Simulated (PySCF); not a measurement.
CH3BeCl (SMILES [CH3][Be][Cl]), singlet, at a GFN2-xTB geometry (such geometries of metal compounds can be far from the true shape).

Here is a job for PySCF.
```python
from pyscf import gto, scf, dft, tdscf

mol = gto.Mole()
mol.atom = '''
    Be    0.645452    0.463327   -0.737356
    Cl    1.705962    1.181133   -1.945682
    C    -0.390356   -0.268560    0.437761
    H    -0.933616   -1.133343    0.061778
    H    -1.161427    0.392170    0.828570
    H     0.132207   -0.633972    1.319566
'''
mol.basis = 'def2-svp'
mol.charge = 0
mol.spin = 0
mol.verbose = 3
mol.build()

mf = dft.RKS(mol)
mf.xc = 'blyp'
mf.kernel()
td = mf.TDA()
td.nstates = 5
td.kernel()
td.analyze()
```

**Question.** What does this run give for the number of basis functions, lowest excitation energy found, HOMO energy, excitation energies found, nuclear repulsion energy?

**Answer.** 
| Property | Result |
|---|---|
| number of basis functions | 56 |
| lowest excitation energy found | 7.19 eV |
| HOMO energy | -7.28 eV |
| excitation energies found | 7.19, 7.19, 7.37, 7.52, 7.58 eV |
| nuclear repulsion energy | 62.2412 Eh |

**Question.** Roughly what does it cost on one core?

**Answer.** very roughly 10 core-seconds.
